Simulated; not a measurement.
Geometry (Å), basis def2-TZVPD:
```xyz
3

N      0.00000     0.00000    -1.25789
C      0.00000     0.00000    -0.07149
O      0.00000     0.00000     1.15427
```

Output of a run of the program:

```
WARN dft: RAYON_NUM_THREADS=1 ignored (pool sized by the plan → 1); use --threads N
Functional definition: B97M-V
integrals: 0.03 GiB planned
537 factors; their error is unknown
mean field: 0.30 GiB planned
mean field evaluation 1: about -4573.0024 eV, gradient 3.9e1 eV
mean field evaluation 2: about -4551.8755 eV, gradient 1.0e2 eV
mean field evaluation 4: about -4576.0119 eV, gradient 6.6e0 eV
mean field evaluation 8: about -4576.0819 eV, gradient 1.9e-1 eV
mean field evaluation 16: about -4576.0819 eV, gradient 5.1e-6 eV
mean field -4576.08190549 eV, -168.1679082469 hartree, gradient 5.1e-6 eV, S^2 0.000000; 0 other end points of the search recorded, 0 dependent functions left out
the calculation of the forces begins
reference -4576.08196071 eV, -168.1679102764 hartree; 11, 11 occupied and 103, 103 virtual orbitals, 537 factors
Total energy: -4576.08196071 eV, -168.1679102764 hartree
Atom 0 at    -0.000000    -0.000000    -1.257887 Å, force    -0.000000     0.000000     0.048545 eV/Å
Atom 1 at    -0.000000    -0.000000    -0.071489 Å, force     0.000000     0.000000     0.312029 eV/Å
Atom 2 at     0.000000     0.000000     1.154268 Å, force     0.000000     0.000000    -0.360573 eV/Å
Dipole moment:    -0.000000     0.000000     0.342435 e Å
```

Task: Write an input that produces this run.

Result: Several could match; the one computed here: 
Input:
```yaml
crystal:
  periodic: [false, false, false]
  atoms:
    - {symbol: N, position_ang: [-0.00000000, -0.00000000, -1.25788698]}
    - {symbol: C, position_ang: [-0.00000000, -0.00000000, -0.07148933]}
    - {symbol: O, position_ang: [0.00000000, 0.00000000, 1.15426811]}
basis:
  gaussian:
    orbitals: def2-TZVPD
hamiltonian:
  xc: {name: B97M-V}
total_charge: -1
output: {forces: true}
```
